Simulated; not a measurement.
The francium ion Fr86+, 1s1. All-electron calculation, non-relativistic Kohn-Sham, r2SCAN, spin-polarised, spherical densities, point nucleus; meta-GGA in the generalised Kohn-Sham scheme. Program: a radial shooting solver on a logarithmic mesh with Libxc functionals. Every spin shell is full or empty, so the densities are truly spherical. Functionals are evaluated on that one density, not self-consistently. Rank these exchange functionals by their error against the exact value of the orbitals, and give that value: LDA, B88, PBE, revPBE, OPTX, WC, AM05, G96, APBE, TPSS, SCAN, TASK.

Answer. Exact: -27.1856 hartree. From best to worst, with 100 (|E| - |E exact|)/|E exact| (equal figures are ties): TASK 0.00, SCAN 0.00, TPSS 0.00, G96 -0.41, APBE -0.56, OPTX -0.61, revPBE -0.63, B88 -0.88, PBE -2.10, WC -4.04, AM05 -11.02, LDA -14.23.

Cost: the calculation behind this took 0.07 s of wall time on one thread (processor not recorded).
